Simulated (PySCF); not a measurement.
Bh(99+): ionisation energy

Bh(99+) [He] 2s2 2p4 (3P) → Bh(100+) [He] 2s2 2p3 (4S), as a difference of total energies. Calculation: PySCF 2.14, in an even-tempered Gaussian basis (17 s from 97 bohr⁻², ratio 2.2; 14 p from 130 bohr⁻², ratio 2.2; 5 d from 480 bohr⁻², ratio 2.4; 5 f from 710 bohr⁻², ratio 2.4; 4 g from 1100 bohr⁻², ratio 2.4); the spin-free X2C one-electron Hamiltonian (Gaussian nucleus). Correlated levels: nothing frozen; virtual orbitals above 40 to 60 times the deepest correlated orbital energy dropped. The calculations carry no spin-orbit coupling.

| method | ionisation energy (eV) |
| --- | --- |
| UHF | 38556.4 |
| LDA | 38540.7 |
| PBE | 38561.7 |
| PBE0 | 38560.8 |
| r2SCAN | 38567.3 |
| M06-L | 38568.1 |
| B2PLYP | 38561.2 |
| MP2 (all electrons) | 38558.6 |
| SCS-MP2 (all electrons) | 38558.7 |

How much does correlation contribute at MP2 (all electrons)?

38558.6 − (38556.4) = 2.2 eV, measured against UHF.

Spin-orbit coupling is strong in these open shells (close to jj coupling). The scalar numbers leave it out and a first-order estimate fails, so it can dominate the gap to the real levels.

For this ion Breit and QED terms and the two-electron picture change, all absent here, outweigh the differences among the correlated methods.

For comparison: 36300 ± 500 eV (theoretical estimate listed by NIST; NIST Atomic Spectra Database, ionization energies).
